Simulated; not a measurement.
The numbers below are computed, except where a source is named.
Species: Ac XXI. Configuration: [Xe] 4f14 5d0.5 6d0.5 (fractional occupations, a model configuration).

Code: a radial shooting solver on a logarithmic mesh with Libxc functionals. Model: scalar-relativistic Kohn-Sham, BLYP, spin-polarised, spherical densities, finite nucleus; open shells are filled with parallel spins first (spin-orbit coupling, left out, can overturn this in heavy ions); Fermi nuclear charge, rms radius 5.6697 fm.

Energy parts (hartree):
| part | energy |
|---|---|
| total | -25548.4789 |
| kinetic | 29648.0990 |
| electron-nucleus | -63200.2855 |
| Hartree | 8432.6483 |
| exchange-correlation | -428.9407 |

Orbitals (lengths in bohr, moments of r in powers of bohr; <r^-3> diverges for s and p1/2; r(90%) holds 90 % of the orbital's charge):
1s up: occ. 1; eigenvalue (hartree) -3948.693; r(90%) 0.0264; <r^2> 0.0002873
1s down: occ. 1; eigenvalue (hartree) -3948.693; r(90%) 0.0264; <r^2> 0.0002873
2s up: occ. 1; eigenvalue (hartree) -742.5103; r(90%) 0.0939; <r^2> 0.004310
2s down: occ. 1; eigenvalue (hartree) -742.5037; r(90%) 0.0939; <r^2> 0.004309
2p up: occ. 3; eigenvalue (hartree) -626.5904; <r^-3> 41320; r(90%) 0.0909; <r^2> 0.003789
2p down: occ. 3; eigenvalue (hartree) -626.5848; <r^-3> 41320; r(90%) 0.0909; <r^2> 0.003789
3s up: occ. 1; eigenvalue (hartree) -197.2118; r(90%) 0.228; <r^2> 0.02758
3s down: occ. 1; eigenvalue (hartree) -197.2090; r(90%) 0.228; <r^2> 0.02758
3p up: occ. 3; eigenvalue (hartree) -164.7194; <r^-3> 9908; r(90%) 0.237; <r^2> 0.02921
3p down: occ. 3; eigenvalue (hartree) -164.7163; <r^-3> 9908; r(90%) 0.237; <r^2> 0.02921
3d up: occ. 5; eigenvalue (hartree) -135.0378; <r^-3> 1134; r(90%) 0.223; <r^2> 0.02425
3d down: occ. 5; eigenvalue (hartree) -135.0329; <r^-3> 1134; r(90%) 0.223; <r^2> 0.02425
4s up: occ. 1; eigenvalue (hartree) -60.77352; r(90%) 0.481; <r^2> 0.1279
4s down: occ. 1; eigenvalue (hartree) -60.76735; r(90%) 0.481; <r^2> 0.1279
4p up: occ. 3; eigenvalue (hartree) -50.09478; <r^-3> 2579; r(90%) 0.521; <r^2> 0.1477
4p down: occ. 3; eigenvalue (hartree) -50.08873; <r^-3> 2579; r(90%) 0.521; <r^2> 0.1477
4d up: occ. 5; eigenvalue (hartree) -38.84622; <r^-3> 268.4; r(90%) 0.553; <r^2> 0.1610
4d down: occ. 5; eigenvalue (hartree) -38.83892; <r^-3> 268.4; r(90%) 0.553; <r^2> 0.1609
4f up: occ. 7; eigenvalue (hartree) -26.75323; <r^-3> 59.52; r(90%) 0.575; <r^2> 0.1612
4f down: occ. 7; eigenvalue (hartree) -26.74516; <r^-3> 59.55; r(90%) 0.575; <r^2> 0.1611
5s up: occ. 1; eigenvalue (hartree) -24.39944; r(90%) 0.953; <r^2> 0.5166
5s down: occ. 1; eigenvalue (hartree) -24.36665; r(90%) 0.953; <r^2> 0.5161
5p up: occ. 3; eigenvalue (hartree) -20.84880; <r^-3> 693.7; r(90%) 1.05; <r^2> 0.6205
5p down: occ. 3; eigenvalue (hartree) -20.81222; <r^-3> 694.8; r(90%) 1.05; <r^2> 0.6202
5d up: occ. 0.5; eigenvalue (hartree) -16.83659; <r^-3> 67.69; r(90%) 1.17; <r^2> 0.7640
5d down: occ. 0; eigenvalue (hartree) -16.79850; <r^-3> 67.73; r(90%) 1.17; <r^2> 0.7640
6s up: occ. 0; eigenvalue (hartree) -13.12246; r(90%) 1.65; <r^2> 1.600
6s down: occ. 0; eigenvalue (hartree) -13.09334; r(90%) 1.65; <r^2> 1.597
6p up: occ. 0; eigenvalue (hartree) -11.63859; <r^-3> 272.6; r(90%) 1.80; <r^2> 1.898
6p down: occ. 0; eigenvalue (hartree) -11.60735; <r^-3> 273.6; r(90%) 1.80; <r^2> 1.892
6d up: occ. 0.5; eigenvalue (hartree) -9.87373; <r^-3> 28.05; r(90%) 2.01; <r^2> 2.334
6d down: occ. 0; eigenvalue (hartree) -9.83597; <r^-3> 28.28; r(90%) 2.00; <r^2> 2.326

The highest occupied level is 6d up at -268.68 eV. The configuration is held as typed, so some empty levels lie below it. Spin moment in Bohr magnetons: 1. The spin density at the nucleus is -12.34 e/bohr^3 (1s -0.34, 2s -2.99, 3s 0.08, 4s 2.37, 5s -11.45). The electron density at the nucleus is 5.312e+06 e/bohr^3 (large components only). The density falls to 0.001 e/bohr^3 at r = 2.30 bohr. Summed over all electrons, <r^2> = 11.82 bohr^2, which gives a Langevin (diamagnetic) susceptibility term of -9.36 x 10^-6 cm^3/mol.

The run behind this needed 0.38 s (wall time) on one thread (processor not recorded).
